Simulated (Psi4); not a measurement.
C6H17Si2Te, charge +1, singlet, geometry from GFN2-xTB (a state made from the parent by changing its charge) (core potentials on Te), with bond 23-8 at 1.3 times its length. Base run: M06-2X/def2-SV(P) run with Psi4.

Geometry (Å):
```xyz
26

C     -1.2325    -1.4328     0.2417
Si    -2.2780    -0.0765    -0.5012
C     -3.7145     0.5927     0.5252
C     -2.1444     0.3440    -2.3395
Te    -0.0580     0.3081     0.9398
Si     2.1021    -0.2121    -0.4865
C      3.2101     1.2829    -0.1070
C      2.7257    -1.8619     0.2304
C      1.6103    -0.3365    -2.3260
H     -1.6336    -1.9965     1.0709
H     -0.6686    -2.0700    -0.4222
H     -4.6400     0.0841     0.2679
H     -3.8664     1.6551     0.3481
H     -3.5419     0.4509     1.5897
H     -3.0544     0.0455    -2.8525
H     -1.3136    -0.1658    -2.8180
H     -2.0213     1.4133    -2.4929
H      3.3699     1.3978     0.9617
H      4.1841     1.1657    -0.5719
H      2.7803     2.2091    -0.4789
H      2.9287    -1.7753     1.2950
H      3.6470    -2.1707    -0.2548
H      1.7876    -2.9045     0.0573
H      0.9386    -1.1689    -2.5170
H      1.1411     0.5758    -2.6838
H      2.4974    -0.4998    -2.9300
```
Charge +1, spin multiplicity 1.
All else is at Psi4's defaults (density fitting).
Base energy -1085.02444 Eh.

Each row names what was changed in the base input (with any setting that the change needs).

```
change                          ΔE vs base (mEh)  SCF cycles  grid points  basis functions        outcome
------------------------------  ----------------  ----------  -----------  ---------------  -------------
base                                       0.000           9       546326              180      converged
dft_nuclear_scheme = stratmann             0.011           9       504919              180      converged
scf_type = pk                              0.080           9       546326              180      converged
scf_type = out_of_core                     0.080           9       546326              180      converged
scf_type = cd                                  -           -            -              180  too little memory
scf_initial_accelerator = none             0.000           9       546326              180      converged
d_convergence = 1e-8                       0.000          13       546326              180      converged
```

- scf_type = cd: ended with `Fatal Error: Disk algorithm for CD JK not implemented.` This comes from the memory given to this run: Psi4 keeps the Cholesky vectors in memory alone. `scf_type = cd` is a valid setting and works when they fit.
